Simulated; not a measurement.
Isolated molecules relaxed with PBE0-D4/def2-TZVP; ΔE leaves out vibrations. CBS: MP2 limit from def2 TZ/QZ plus the TZ coupled-cluster correction, frozen cores. DFT in def2-TZVPP. B3LYP here is the variant with VWN-RPA as its local correlation; programs differ in this. Each species was taken in one conformer, which may not be the lowest.

`CNB(C)N` + `OB([SiH3])Cl` → `CB(N)B(O)Cl` + `CN[SiH3]`  (redistribution)

`CNB(C)N`:

Z-matrix (Å, degrees):
```
C
N 1 1.439
H 1 1.090 2 109.7
H 1 1.097 2 112.3 3 -119.3
H 1 1.097 2 112.2 3 119.2
B 2 1.416 1 127.1 3 0.4
H 2 1.007 1 113.7 3 -179.8
N 6 1.418 2 119.5 1 179.9
C 6 1.582 2 121.1 1 -0.1
H 8 1.005 6 124.5 2 0.0
H 8 1.003 6 122.0 2 180.0
H 9 1.095 6 111.6 2 59.6
H 9 1.093 6 112.3 2 -180.0
H 9 1.095 6 111.7 2 -59.5
```

`OB([SiH3])Cl`:

Z-matrix (Å, degrees):
```
Si
B 1 2.023
H 1 1.488 2 109.2
H 1 1.488 2 109.2 3 -118.0
H 1 1.486 2 112.1 3 121.0
Cl 2 1.779 1 119.0 3 59.3
O 2 1.343 1 121.8 3 -120.7
H 7 0.965 2 113.9 1 180.0
```

`CB(N)B(O)Cl`:

```xyz
12

C    -1.469    0.709   -0.531
B    -0.008    0.301   -0.125
N     1.061    1.174   -0.314
B     0.393   -1.214    0.568
O     1.675   -1.512    0.875
Cl   -0.845   -2.457    0.915
H    -1.554    1.710   -0.963
H    -2.135    0.655    0.338
H    -1.881   -0.008   -1.250
H     2.006    0.935   -0.062
H     0.965    2.095   -0.711
H     1.792   -2.387    1.260
```

`CN[SiH3]`:

Cartesian coordinates in Å:
```
C -0.441 0.807 -1.053
N -0.561 0.216 0.263
Si 0.647 -0.792 0.949
H -1.040 1.719 -1.127
H 0.599 1.093 -1.231
H -0.741 0.136 -1.868
H -1.513 0.067 0.554
H 1.940 -0.056 0.941
H 0.884 -2.083 0.233
H 0.224 -1.107 2.338
```

```
             level  ΔE (kJ/mol)  difference from CCSD(T)/CBS
            PBE-D4         51.5                          7.9
         r2SCAN-D4         48.6                          5.0
           PBE0-D4         50.5                          6.9
           ωB97X-V         44.6                          1.0
           ωB97M-V         44.4                          0.8
            B2PLYP         43.9                          0.3
               PBE         51.9                          8.3
            r2SCAN         48.8                          5.2
              PBE0         50.9                          7.3
             B3LYP         46.0                          2.4
SCS-MP2/def2-TZVPP         39.6                         -4.0
     HF/def2-QZVPP         39.9                         -3.7
    MP2/def2-QZVPP         41.4                         -2.2
SCS-MP2/def2-QZVPP         39.4                         -4.2
      HF/CBS(def2)         39.8                         -3.8
    CCSD/CBS(def2)         43.1                         -0.5
       CCSD(T)/CBS         43.6                            0
```

Largest T1 diagnostic among the species: 0.013.

CCSD(T)/CBS has its own doubt, a few kJ/mol and more with outer-core shells, so smaller differences from it don't rank the levels.

Wall-clock times of runs on species here (8 to 14 atoms): PBE-D4/def2-TZVPP single point (4 runs), 2.9 to 4.6 s each; r2SCAN-D4/def2-TZVPP single point (4 runs), 5 to 7.5 s each; B97M-V/def2-TZVPP single point (3 runs), 11 s each; wB97M-V/def2-TZVPP single point (4 runs), 11 to 17 s each; PBE0-D4/def2-TZVP relaxation (4 runs), 28 to 34 s each; PBE0-D4/def2-TZVP vibrational analysis (3 runs), 1.8 to 3.6 min each. They ran on 2 to 4 threads of Arm Neoverse V1 or Arm Neoverse V2 (where recorded). Some hosts were shared, so the times are rough. The program was a development build.
